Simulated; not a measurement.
Reactions of C$_{4}$H$_{7}$F (`C=CCCF`).

Computed with an electronic-structure code on PBE0-D4/def2-TZVP structures; ΔE is electronic, products minus reactants. CCSD(T)/CBS is the MP2 limit (def2-TZVPP, def2-QZVPP) plus CCSD(T) − MP2 in def2-TZVPP, frozen cores. This one scheme is used for every species. Functionals use def2-TZVPP. B3LYP here is the variant with VWN-RPA as its local correlation; programs differ in this. Triplets are unrestricted, without spin–orbit coupling. For Br outer-core shells are correlated without core-valence functions, which leaves a few kJ/mol of doubt a bond. Scalar relativity is left out up to krypton. One conformer a species, not always the lowest.

```
                              reaction  CCSD(T)/CBS(def2) (kJ/mol)
      `C=CCCF` + HBr → `C=CBr` + `CCF`                           ?
           `C=CCCF` → `C=CC` + `[CH]F`                         373
       `C=CCCF` + H₂S → `C=CCCS` + H–F                         -33
   `C=CCCF` + `OCF` → `FCCOCF` + `C=C`                           ?
               `C=CCCF` → `C/C=C(/C)F`                         -29
`C=CCCF` → `C=CCF` + `[CH2]` (triplet)                         442
```

(1) Fill in the missing values. (Estimate.)

Largest T1 diagnostic: 0.018, for `[CH]F`.

## Answers

(1) The program gave: `C=CCCF` + HBr → `C=CBr` + `CCF`: +19.4 kJ/mol; `C=CCCF` + `OCF` → `FCCOCF` + `C=C`: +47.0 kJ/mol.

Wall-clock times of runs on species here (2 to 13 atoms): PBE0-D4/def2-TZVPP single point (15 runs), 0.15 to 3.6 s each; PBE0-D4/def2-TZVP vibrational analysis (14 runs), 1.2 s to 2.4 min each. They ran on 2 to 4 threads of various AMD EPYC, Arm Neoverse and Intel Xeon processors (where recorded). Some hosts were shared, so the times are rough. The program was a development build.
